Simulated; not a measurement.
Input for the program:
Input:
```yaml
crystal:
  periodic: [false, false, false]
  atoms:
    - {symbol: C, position_ang: [-0.01475717, 0.01116275, -1.16276182]}
    - {symbol: C, position_ang: [0.00347482, -0.00262846, 0.27379184]}
    - {symbol: N, position_ang: [0.01797420, -0.01359621, 1.41624111]}
    - {symbol: H, position_ang: [-0.00999740, 1.04135020, -1.51688517]}
    - {symbol: H, position_ang: [0.86504779, -0.50670455, -1.54285244]}
    - {symbol: H, position_ang: [-0.91317570, -0.49067797, -1.52013028]}
basis:
  gaussian:
    orbitals: aug-pcseg-1.json
hamiltonian:
  xc: pbe
```
The basis file holds aug-pcseg-1 in the JSON format of the Basis Set Exchange.

Q: What total energy does the program with PBE/aug-pcseg-1 give?

A: -132.565567 Ha

Q: Predict the number of basis functions from PBE/aug-pcseg-1.

A: 96
